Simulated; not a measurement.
`COC#C[SiH3]` + `N[SiH](N)O` → `N[SiH](N)O[SiH3]` + `C#COC`  (ligand exchange at the Si–C bond)

Program: an electronic-structure code. Geometries: PBE0-D4/def2-TZVP. ΔE: electronic, gas phase. CCSD(T)/CBS is the MP2 limit (def2-TZVPP, def2-QZVPP) plus CCSD(T) − MP2 in def2-TZVPP, frozen cores. This one scheme is used for every species. Each species was taken in one conformer, which may not be the lowest.

`COC#C[SiH3]`:

```xyz
11

C     2.429    0.640    0.138
O     1.231    1.204    0.693
C     0.147    0.584    0.394
C    -0.890    0.019    0.128
Si   -2.444   -0.816   -0.260
H     2.558   -0.383    0.497
H     3.245    1.270    0.484
H     2.373    0.651   -0.952
H    -2.171   -1.998   -1.118
H    -3.116   -1.273    0.984
H    -3.362    0.100   -0.986
```

`N[SiH](N)O`:

Z-matrix (Å, degrees):
```
Si
N 1 1.706
O 1 1.648 2 119.3
N 1 1.713 2 104.7 3 119.0
H 1 1.482 2 106.1 3 -114.4
H 2 1.007 1 121.6 3 -73.1
H 2 1.006 1 120.9 3 78.5
H 3 0.959 1 116.3 2 67.1
H 4 1.007 1 119.8 2 -170.5
H 4 1.007 1 119.6 2 45.7
```

`N[SiH](N)O[SiH3]`:

Cartesian coordinates in Å:
```
N 0.196 -1.052 1.457
Si -0.805 0.070 0.644
N -0.354 1.606 1.220
O -0.588 -0.233 -0.956
Si 0.624 -0.378 -2.041
H 0.273 -2.000 1.127
H 0.307 -0.997 2.456
H -2.272 -0.022 0.839
H -0.977 2.392 1.146
H 0.610 1.890 1.269
H 1.680 0.644 -1.804
H 0.062 -0.192 -3.402
H 1.244 -1.728 -1.954
```

`C#COC`:

Cartesian coordinates in Å:
```
C -1.673 -0.877 0.883
C -0.637 -0.280 0.790
O 0.479 0.366 0.720
C 1.002 0.516 -0.605
H -2.591 -1.404 0.981
H 1.194 -0.464 -1.044
H 1.931 1.072 -0.500
H 0.295 1.071 -1.225
```

```tsv
species	CCSD(T)/CBS(def2) energy (Eh)
`COC#C[SiH3]`	-481.92647
`N[SiH](N)O`	-477.39589
`N[SiH](N)O[SiH3]`	-767.71574
`C#COC`	-191.62893
```

Problem. Work out ΔE.

Solution. ΔE = (-767.71574) + (-191.62893) − (-481.92647) − (-477.39589) = -0.02231 Eh = -14.0 kcal/mol.

Largest T1 diagnostic among the species: 0.013.

The D4 term adds −1.2 kcal/mol with B3LYP and −0.7 kcal/mol with PBE0; it sums over pairs of atoms, weighted by their polarisabilities, and B3LYP, whose exchange is more repulsive, gets the larger term. From PBE to PBE0 (25 % exact exchange), in def2-TZVPP and without D4, ΔE moves by −1.5 kcal/mol.

B3LYP here is the variant with VWN-RPA as its local correlation; programs differ in this.

Wall times of runs on species here (8 to 13 atoms): PBE0-D4/def2-TZVPP single point (4 runs), 1.8 to 3.8 s each on 2 to 4 threads, plus one NVIDIA H100 GPU for one of the runs; PBE0-D4/def2-TZVP relaxation (4 runs), 19 to 48 s each on 2 to 4 threads, plus one NVIDIA H100 GPU for one of the runs; CCSD(T)/def2-QZVPP single point, 71 s on one NVIDIA H100 GPU, with 2 threads; PBE0-D4/def2-TZVP vibrational analysis (2 runs), 2.4 to 2.7 min each on 2 to 4 threads. They ran on AMD EPYC 7R13 or Arm Neoverse V2 (where recorded). Some hosts and some GPUs were shared, and the program was a development build.
